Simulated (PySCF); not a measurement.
CH10GeOSi2

CH10GeOSi2 is a small molecule, neutral, singlet. The structure, one conformer, was relaxed in the gas phase by PBE0-D3(BJ)/def2-SVP. No frequency run checks that it is a minimum.

SMILES: C[Si](O)([SiH3])[GeH3]

Coordinates in Å:
```
Si1     0.357    0.177    0.202
Si2     0.757    0.119   -2.105
C3      0.722   -1.500    0.973
Ge4    -1.924    0.750    0.637
O5      1.362    1.384    0.806
H6     -0.106   -0.937   -2.724
H7      0.428    1.432   -2.741
H8      2.188   -0.216   -2.392
H9      0.529   -1.500    2.057
H10     0.084   -2.273    0.516
H11     1.775   -1.781    0.811
H12    -2.355    2.019   -0.126
H13    -2.129    1.028    2.144
H14    -2.887   -0.391    0.246
H15     1.189    1.661    1.711
```

Shieldings: GIAO PBE0/pcSseg-1. Shifts are against computed references at the same level: C TMS (σ 184.4 ppm), H TMS (σ 31.27 ppm), Si TMS (σ 352.0 ppm). Core levels by delta-SCF with SCAN, pcX-2 on the ionised atom and pcseg-1 elsewhere, spin-free X2C (2p3/2 is the spin-free 2p value less a third of a first-order spin-orbit splitting); from the vacuum level, for chosen atoms.

Question: Give the shieldings and core levels atom by atom.

Answer: 
```csv
atoms,bonded to,σ (ppm),δ (ppm),core level (eV)
Si1,1 C + 1 Ge + 1 O + 1 Si,330.3,21.7,2p3/2 106.67
Si2,1 Si + 3 H,457.0,-105.0,2p3/2 106.30
C3,1 Si + 3 H,178.5,5.9,1s 290.19
Ge4,1 Si + 3 H,1679.0,-,-
O5,1 Si + 1 H,302.5,-,1s 538.23
H6 H7 H8,1 Si,27.73,3.54,-
H9 H10 H11,1 C,30.67,0.60,-
H12 H13 H14,1 Ge,27.85,3.42,-
H15,1 O,30.83,0.43,-
```

Values are those of this one static structure, with the three H of a rotating XH3 group averaged; atoms that internal rotation interchanges would show their mean in an NMR spectrum.

Question: Which of Si1, Si2 holds its core electrons tightest, and by how much against the loosest?

Answer: Si1 (bonded to 1 C + 1 Ge + 1 O + 1 Si), by 0.37 eV over Si2 (bonded to 1 Si + 3 H).

Question: By CAM-B3LYP/def2-SVPD (TDDFT singlets, Tamm-Dancoff triplets, ionisation by delta-SCF), where does absorption start, and what does vertical ionisation take?

Answer: The lowest singlet lies at 5.97 eV (f 0.035), the strongest of the first 6 at 7.42 eV (f 0.213), the lowest triplet at 5.35 eV; vertical ionisation takes 9.33 eV.

Shieldings and excitations lack spin-orbit coupling, which matters at and next to atoms heavier than Zn.

The 3 runs behind this took 3.8 min in all, one thread each of Arm Neoverse V1 on a shared host, launched as `OMP_NUM_THREADS=1 python cluster_run.py task.json out`.
